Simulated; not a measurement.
Compare A (`SC1CBC1`) with its isomer B (`CB(C)C=S`).

Isolated molecules relaxed with PBE0-D4/def2-TZVP; ΔE leaves out vibrations. CBS: MP2 limit from def2 TZ/QZ plus the TZ coupled-cluster correction, frozen cores. Functionals use def2-TZVPP. B3LYP here is the variant with VWN-RPA as its local correlation; programs differ in this. One conformer a species, not always the lowest.

Question: Which is lower in electronic energy at CCSD(T)/CBS, and by how much? (Best estimate.)

Answer: The calculation gave: B, by 80.8 kJ/mol.

Question: Give E(B) − E(A) in kJ/mol with PBE0-D4, B3LYP-D4, MP2/def2-TZVPP, CCSD/def2-TZVPP, B3LYP, PBE-D4, B2PLYP. (Estimate.)

Answer: Computed: PBE0-D4 -67.8, B3LYP-D4 -93.6, MP2/def2-TZVPP -75.8, CCSD/def2-TZVPP -79.6, B3LYP -96.1, PBE-D4 -80.1, B2PLYP -91.4. None reverses the order clearly.

Largest T1 diagnostic: 0.016.

From PBE to PBE0 (25 % exact exchange), in def2-TZVPP and without D4, E(B) − E(A) moves by +12.8 kJ/mol.

Wall-clock times of runs on species here (12 atoms): PBE-D4/def2-TZVPP single point (2 runs), 1.4 to 2.8 s each; PBE0-D4/def2-TZVP relaxation (2 runs), 13 s to 3.9 min each. They ran on 4 threads of Arm Neoverse V1 or Intel Xeon Platinum 8581C. The hosts were shared, and the program was a development build.
